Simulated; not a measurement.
A set of 12 reactions (redistribution), with CCSD(T)/CBS values in kJ/mol:

| reaction | ΔE |
| --- | --- |
| `CO[Si](C#N)(C#N)C#N` + `C[CH2][Mg][Cl]` → `N#C[Si](Cl)(C#N)C#N` + `C[CH2][Mg][O]C` | 111.8 |
| `C[O][Zr]([NH2])([F])[I]` + `[OH][Ti]([Cl])([Cl])[Cl]` → `C[O][Zr]([NH2])([OH])[F]` + `[Cl][Ti]([Cl])([Cl])[I]` | 21.3 |
| `[Cl][Ga]([Cl])[Br]` + `[F][Al]1[CH2][O]1` → `[F][Ga]([Cl])[Br]` + `[Cl][Al]1[CH2][O]1` | 51.7 |
| `[NH2][Cd][SH]` + `C[CH](C)[Al]([CH3])[Br]` → `C[CH](C)[Cd][NH2]` + `[CH3][Al]([SH])[Br]` | -4.5 |
| `NBOCF` + `OB[TeH]` → `BOCF` + `NB(O)[TeH]` | 24.6 |
| `COBC=O` + `[SiH3]Cl` → `BOC` + `O=C[SiH2]Cl` | 17.2 |
| `[OH][AlH][SiH2]O` + `OC[SeH]` → `[OH][AlH][CH2][SeH]` + `O[SiH2]O` | -231.4 |
| `[CH3][SnH]([CH3])[OH]` + `CO[SiH](N)N` → `[CH3][SnH]([NH2])[OH]` + `CO[SiH](C)N` | 50.9 |
| `[AlH2][SiH2][SiH2]Cl` + `C[AsH]N[SiH3]` → `[SiH3]N[SiH2][SiH2]Cl` + `C[AsH][AlH2]` | -83.9 |
| `[CH3][Ti]([OH])([OH])[OH]` + `[AlH2][SeH]` → `[OH][Ti]([OH])([OH])[SeH]` + `[CH3][AlH2]` | 4.8 |
| `N#C[Si](Cl)(Cl)C#N` + `[F][GaH][Cl]` → `N#C[Si](Cl)(Cl)Cl` + `N#[C][GaH][F]` | 7.0 |
| `COBC=O` + `ClB[TeH]` → `O=CB[TeH]` + `COBCl` | -11.5 |

Gas-phase electronic energies from the program, PBE0-D4/def2-TZVP geometries. CCSD(T)/CBS is the MP2 limit (def2-TZVPP, def2-QZVPP) plus CCSD(T) − MP2 in def2-TZVPP, frozen cores. This one scheme is used for every species. DFT in def2-TZVPP. B3LYP here is the variant with VWN-RPA as its local correlation; programs differ in this. Elements past krypton have def2 core potentials. For As, Br, Cd, Ga, I, Mg, Se, Sn, Te, Ti, Zr outer-core shells are correlated without core-valence functions, which leaves a few kJ/mol of doubt a bond. Scalar relativity is left out up to krypton. Each species was taken in one conformer, which may not be the lowest. Close contacts that the SMILES don't draw, and that count in the energies: Se···Al 2.72 Å in `[OH][AlH][CH2][SeH]`; Cl···Al 2.53 Å in `[AlH2][SiH2][SiH2]Cl`.

(1) Give the mean, mean absolute and largest difference (level minus CCSD(T)/CBS, kJ/mol) for: PBE-D4, PBE0-D4, ωB97X-V, ωB97M-V, B2PLYP, PBE, r2SCAN, B3LYP, SCS-MP2/def2-TZVPP, CCSD/def2-TZVPP, HF/def2-QZVPP, MP2/def2-QZVPP, MP2/CBS(def2), CCSD/CBS(def2). (Estimate.)

The largest T1 diagnostic in the set is 0.024, for `[OH][Ti]([Cl])([Cl])[Cl]` (customary mark 0.02).

CCSD(T)/CBS is a level of theory with its own doubt, and the functionals carry their triple-zeta basis error, so these figures describe this set and don't rank the functionals.

Answers

(1) Computed: 
| level | mean | mean absolute | largest |
| --- | --- | --- | --- |
| PBE-D4 | 1.3 | 9.3 | 32.5 |
| PBE0-D4 | 2.6 | 5.8 | 21.2 |
| ωB97X-V | 3.0 | 5.1 | 17.6 |
| ωB97M-V | 1.6 | 3.3 | 14.1 |
| B2PLYP | -1.2 | 3.8 | -13.2 |
| PBE | 1.8 | 9.8 | 34.8 |
| r2SCAN | 0.1 | 5.6 | -12.4 |
| B3LYP | 1.9 | 4.9 | 18.7 |
| SCS-MP2/def2-TZVPP | -2.2 | 3.1 | -9.3 |
| CCSD/def2-TZVPP | 2.5 | 3.5 | 17.2 |
| HF/def2-QZVPP | 6.6 | 11.8 | 33.8 |
| MP2/def2-QZVPP | -4.9 | 5.3 | -16.7 |
| MP2/CBS(def2) | -5.0 | 5.7 | -18.8 |
| CCSD/CBS(def2) | 2.0 | 3.0 | 11.0 |

Wall-clock times of runs on species here (4 to 16 atoms): PBE-D4/def2-TZVPP single point (47 runs), 0.9 to 14 s each on 2 to 4 threads, plus one NVIDIA H100 GPU for 5 of the runs; wB97X-V/def2-TZVPP single point (47 runs), 2.7 to 29 s each on 2 to 4 threads, plus one NVIDIA H100 GPU for 5 of the runs; wB97M-V/def2-TZVPP single point (47 runs), 3.2 to 44 s each on 2 to 4 threads, plus one NVIDIA H100 GPU for 5 of the runs; MP2/def2-QZVPP single point (44 runs), 3.8 to 62 s each on 2 to 4 threads, plus one NVIDIA H100 GPU for 7 of the runs; CCSD(T)/def2-TZVPP single point (46 runs), 2.6 s to 10 min each on 2 to 4 threads, plus one NVIDIA H100 GPU for 7 of the runs; CCSD(T)/def2-QZVPP single point (2 runs), 24 s to 6.2 min each on 2 threads. They ran on various AMD EPYC, Arm Neoverse and Intel Xeon processors (where recorded). Some hosts and some GPUs were shared with other jobs. The program was a development build.
